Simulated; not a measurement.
Reactions of `CS[SiH2][SeH]`.

Gas-phase electronic energies from the program, PBE0-D4/def2-TZVP geometries. CBS: MP2 limit from def2 TZ/QZ plus the TZ coupled-cluster correction, frozen cores. This one scheme is used for every species. For Ge, Mg, Se outer-core shells are correlated without core-valence functions, which leaves a few kJ/mol of doubt a bond. Scalar relativity is left out up to krypton. One conformer a species, not always the lowest.

Q: Order these by ΔE at CCSD(T)/CBS, lowest first. (Best estimate.)
A. `CS[SiH2][SeH]` + `B[CH2][GeH2][SiH3]` → `B[CH2][GeH2][SeH]` + `CS[SiH2][SiH3]`
B. `CS[SiH2][SeH]` + `C[SiH2][Al]([F])[F]` → `C[SiH2][SiH2][SeH]` + `C[S][Al]([F])[F]`
C. `CS[SiH2][SeH]` + `OPO` → `OP(O)[SeH]` + `CS[SiH3]`
D. `CS[SiH2][SeH]` + `C[O][Mg][SH]` → `CO[SiH2][SeH]` + `C[S][Mg][SH]`
E. `CS[SiH2][SeH]` + `CC(O)F` → `CC(O)(F)[SeH]` + `CS[SiH3]`
F. `CS[SiH2][SeH]` + `OC=S` → `OC(=S)[SeH]` + `CS[SiH3]`
G. `CS[SiH2][SeH]` + `C=C([SiH3])S` → `CS[SiH2]S` + `C=C([SiH3])[SeH]`

A: B (-36.4 kJ/mol), D (-24.0 kJ/mol), G (-4.4 kJ/mol), A (+23.0 kJ/mol), C (+41.3 kJ/mol), F (+76.3 kJ/mol), E (+113.3 kJ/mol).

Largest T1 diagnostic: 0.018, for `OC=S`.

Wall times of runs on species here (5 to 13 atoms): PBE0-D4/def2-TZVP relaxation (20 runs), 6.5 s to 1.9 min each; PBE0-D4/def2-TZVP vibrational analysis (12 runs), 22 s to 4.4 min each. They ran on 2 to 4 threads of various AMD EPYC, Arm Neoverse and Intel Xeon processors (where recorded). Some hosts were shared with other jobs. The program was a development build.
